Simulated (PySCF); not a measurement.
Spectra and structures to be paired. Level of theory: TDDFT B3LYP/def2-SVPD, vertical, gas phase, core orbitals frozen in the response (PySCF 2.14.0, density-fitted response routines). Geometries: PBE0-D3(BJ)/def2-SVP; one conformer of each isolated species. Triplets are in the Tamm–Dancoff approximation. Atoms past krypton carry core potentials; spin–orbit coupling is left out.

A. `C1C[SiH2]C[C@@H](C1)C=O`
B. `COC1=C(C(=O)Br)OC=C1`
C. `[SiH3]C#C[SiH3]`
D. `[CH3][Sn]([CH3])([CH3])[N]1CCCC1`

Lowest singlet levels (six at most, fewer where fewer were computed) with oscillator strengths:

1. 271 nm (f 0.010); 232 nm (f 0.056); 228 nm (f 0.011); 228 nm (f 0.003); 208 nm (f 0.010); 201 nm (f 0.045); T1 4.45 eV
2. 226 nm (f 0.000); 219 nm (f 0.003 summed over 2 states); 174 nm (f 0.000 summed over 2 states); 166 nm (f 1.335); 163 nm (f 0.000 summed over 2 states); 160 nm (f 0.000 summed over 2 states); T1 4.53 eV
3. 289 nm (f 0.000); 269 nm (f 0.380); 258 nm (f 0.000); 245 nm (f 0.007); 227 nm (f 0.108); 219 nm (f 0.000); T1 3.07 eV
4. 294 nm (f 0.001); 196 nm (f 0.003); 189 nm (f 0.003); 181 nm (f 0.041); 179 nm (f 0.050); 179 nm (f 0.030); T1 3.63 eV

Problem. Match each spectrum to its molecule.

Solution. 1 = D, 2 = C, 3 = B, 4 = A.
- A: S1 at 4.21 eV, HOMO→LUMO (96%); S1 has the pattern of n→π* at C=O; HOMO -7.05 and LUMO -1.06 eV.
- B: S1 at 4.29 eV, HOMO-1→LUMO (84%), HOMO-3→LUMO (14%); Löwdin shares by element: HOMO carbon 52% or more, oxygen 15% or more (atoms not listed hold the other 33%); LUMO carbon 48% or more, oxygen 18% or more (atoms not listed hold the other 34%); HOMO -6.95 and LUMO -2.10 eV; point group Cs, 3 of its 6 listed states under f = 0.0005.
- C: S1 at 5.48 eV, HOMO-1/HOMO→LUMO/LUMO+1 (≥94%); Löwdin shares by element: HOMO (one of a set within 0.03 eV) carbon 74%, silicon 14%; LUMO (one of a set within 0.03 eV) carbon 55%, silicon 28% (atoms not listed hold the other 17%); HOMO -7.93 and LUMO -0.88 eV; point group D3, 7 of its 10 listed states under f = 0.0005.
- D: S1 at 4.58 eV, HOMO→LUMO (97%); Löwdin shares by element: HOMO nitrogen 56%, carbon 18% or more, hydrogen 5% or more (atoms not listed hold the other 21%); LUMO tin 29%, carbon 23% or more (atoms not listed hold the other 48%); HOMO -5.49 and LUMO -0.16 eV.
A and B have S1 within 0.09 eV of each other; their strongest listed levels stand at 6.91 eV (f 0.050) and 4.62 eV (f 0.380).

A slash joins orbitals within 0.01 eV of each other, whose weights are summed (≥ marks a lower bound).

Time and hardware: 4 timed runs behind this (TDDFT B3LYP/def2-SVPD; inputs of 10 to 26 atoms) needed 32 s to 15 min of wall time each, on one thread of Arm Neoverse V2 or Intel Xeon at 2.5 GHz (where recorded). Some hosts were shared with other jobs.
